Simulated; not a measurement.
`[AlH2][CH2][GaH2]` + `CB(Cl)CF` → `FC[B](Cl)[GaH2]` + `C[CH2][AlH2]`  (redistribution)

Program: an electronic-structure code. Geometries: PBE0-D4/def2-TZVP. ΔE: electronic, gas phase. CBS: MP2 limit from def2 TZ/QZ plus the TZ coupled-cluster correction, frozen cores. DFT in def2-TZVPP. For Ga outer-core shells are correlated without core-valence functions, which leaves a few kJ/mol of doubt a bond. Scalar relativity is left out up to krypton. Each species was taken in one conformer, which may not be the lowest.

`[AlH2][CH2][GaH2]`:

Z-matrix (Å, degrees):
```
C
Ga 1 1.957
Al 1 1.939 2 116.4
H 1 1.095 2 107.2 3 -120.7
H 1 1.095 2 107.2 3 120.6
H 2 1.572 1 119.8 3 89.7
H 2 1.572 1 119.8 3 -89.2
H 3 1.589 1 120.0 2 89.2
H 3 1.589 1 120.1 2 -89.6
```

`CB(Cl)CF`:

Cartesian coordinates in Å:
```
C 0.786 1.093 0.381
B -0.489 0.259 0.110
Cl -2.099 0.898 0.425
C -0.458 -1.207 -0.447
F 0.830 -1.671 -0.676
H 1.371 0.590 1.161
H 1.433 1.082 -0.503
H 0.598 2.121 0.688
H -1.019 -1.271 -1.389
H -0.953 -1.895 0.251
```

`FC[B](Cl)[GaH2]`:

Z-matrix (Å, degrees):
```
C
B 1 1.562
F 1 1.396 2 111.3
H 1 1.098 2 111.2 3 -120.5
H 1 1.098 2 111.2 3 120.5
Ga 2 2.090 1 119.9 3 -0.0
Cl 2 1.753 1 116.5 3 180.0
H 6 1.572 2 121.2 1 -90.2
H 6 1.572 2 121.2 1 90.2
```

`C[CH2][AlH2]`:

```xyz
10

C     1.104   -0.617    0.421
C    -0.018   -0.299   -0.566
Al   -1.342    1.031   -0.004
H     1.798   -1.368    0.030
H     0.713   -1.000    1.367
H     1.693    0.272    0.663
H    -0.568   -1.214   -0.827
H     0.399    0.041   -1.524
H    -2.534    1.423   -0.983
H    -1.246    1.730    1.423
```

```json
{"species": "`[AlH2][CH2][GaH2]`", "r2SCANh energy (Eh)": "-2208.90871"}
{"species": "`CB(Cl)CF`", "r2SCANh energy (Eh)": "-664.10932"}
{"species": "`FC[B](Cl)[GaH2]`", "r2SCANh energy (Eh)": "-2550.19853"}
{"species": "`C[CH2][AlH2]`", "r2SCANh energy (Eh)": "-322.78089"}
```

Problem. Work out ΔE.

Solution. ΔE = (-2550.19853) + (-322.78089) − (-2208.90871) − (-664.10932) = 0.03861 Eh = +101.4 kJ/mol. CCSD(T)/CBS gives +98.3 kJ/mol.

Largest T1 diagnostic among the species: 0.013.

From PBE to PBE0 (25 % exact exchange), in def2-TZVPP and without D4, ΔE moves by +3.7 kJ/mol. At CCSD(T), def2-SVP lies −9.4 kJ/mol from the extrapolated value and def2-TZVPP −0.7 kJ/mol.

Wall times of runs on species here (9 to 10 atoms): PBE0-D4/def2-TZVPP single point (4 runs), 1.5 to 6.5 s each; CCSD(T)/def2-SVP single point (4 runs), 1.3 to 13 s each; PBE0-D4/def2-TZVP relaxation (4 runs), 31 to 96 s each; CCSD(T)/def2-TZVPP single point (4 runs), 18 s to 3.6 min each; PBE0-D4/def2-TZVP vibrational analysis (4 runs), 58 s to 5.1 min each. They ran on 2 to 4 threads of various Intel Xeon processors (where recorded). Some hosts were shared with other jobs. The program was a development build.
